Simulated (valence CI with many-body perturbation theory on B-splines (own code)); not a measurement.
## Lr⁶³⁺: what each term of the Hamiltonian does

Computed by configuration interaction combined with many-body perturbation theory (CI+MBPT): four valence electrons over a frozen Dirac-Fock core [Kr], radial functions for each j: 9 s, 9 p, 10 d, 8 f, 5 g, 3 h, 1 i, with the one-electron correlation potential Σ1 (screened to all orders), the two-electron term Σ2, the three-electron term Σ3, Breit, model QED; selected single and double excitations, second order for the rest (own B-spline code, finite nucleus).

The last digits are not significant, and no measured levels were compared; by estimate large intervals hold to a few tenths of a per cent, small ones and those within an open d or f shell to about a per cent. The list stops below the first excitations out of the core. Only levels of the ground parity were solved; by the run's estimate the other parity begins above the list, which can be wrong where configurations are misplaced.

Each rung adds one term. CI alone is the Dirac-Coulomb CI over the frozen core; QED comes last and gives the full result, which names the levels. Energies are above (4d3/2^4) J=0 on the same rung, in cm⁻¹.

Levels are named by their leading jj configuration (3d3/2^4 stands for four electrons in 3d with j = 3/2), which in mixed levels can hold well under half, so a name can repeat and another be missing. Letters in brackets count levels of one name in rising energy.

```tsv
Level	CI alone
(4d3/2^3 4d5/2) J=1	798429
(4d3/2^3 4d5/2) J=4	869967
(4d3/2^3 4d5/2) J=2	886045
(4d3/2^3 4d5/2) J=3	901859
(4d3/2^2 4d5/2^2) J=2 [a]	1638900
(4d3/2^2 4d5/2^2) J=0	1641500
(4d3/2^2 4d5/2^2) J=4 [a]	1665940
(4d3/2^2 4d5/2^2) J=3 [a]	1672390
(4d3/2^2 4d5/2^2) J=5	1697760
(4d3/2^2 4d5/2^2) J=6	1719600
(4d3/2^2 4d5/2^2) J=1	1718490
(4d3/2^2 4d5/2^2) J=3 [b]	1732010
(4d3/2^2 4d5/2^2) J=4 [b]	1744520
(4d3/2^2 4d5/2^2) J=2 [b]	1748010
```

(1) What do these energies become with core correlation, Breit and QED?

(2) How does the ionisation energy move along the ladder, and which term matters most?

Results:

(1) (4d3/2^3 4d5/2) J=1 791509 (-6920); (4d3/2^3 4d5/2) J=4 854704 (-15262); (4d3/2^3 4d5/2) J=2 874089 (-11956); (4d3/2^3 4d5/2) J=3 888111 (-13749); (4d3/2^2 4d5/2^2) J=2 [a] 1623600 (-15298); (4d3/2^2 4d5/2^2) J=0 1627750 (-13753); (4d3/2^2 4d5/2^2) J=4 [a] 1645550 (-20390); (4d3/2^2 4d5/2^2) J=3 [a] 1653210 (-19178); (4d3/2^2 4d5/2^2) J=5 1672590 (-25162); (4d3/2^2 4d5/2^2) J=6 1690390 (-29218); (4d3/2^2 4d5/2^2) J=1 1699910 (-18577); (4d3/2^2 4d5/2^2) J=3 [b] 1709940 (-22075); (4d3/2^2 4d5/2^2) J=4 [b] 1719050 (-25468); (4d3/2^2 4d5/2^2) J=2 [b] 1726540 (-21464).

(2) CI alone 4360.5, + Σ1 4363.7, + Σ2 4366.7, + Σ3 4366.6, + Breit 4362.0, + QED 4362.3 eV. The largest step is Breit, -4.6 eV. NIST lists 4360 ± 19 eV (theoretical).

Run time: the calculation behind this took 90 s (wall time) on one thread of Intel Xeon 6975P-C (Granite Rapids). The host was shared with other jobs, which can slow a run.
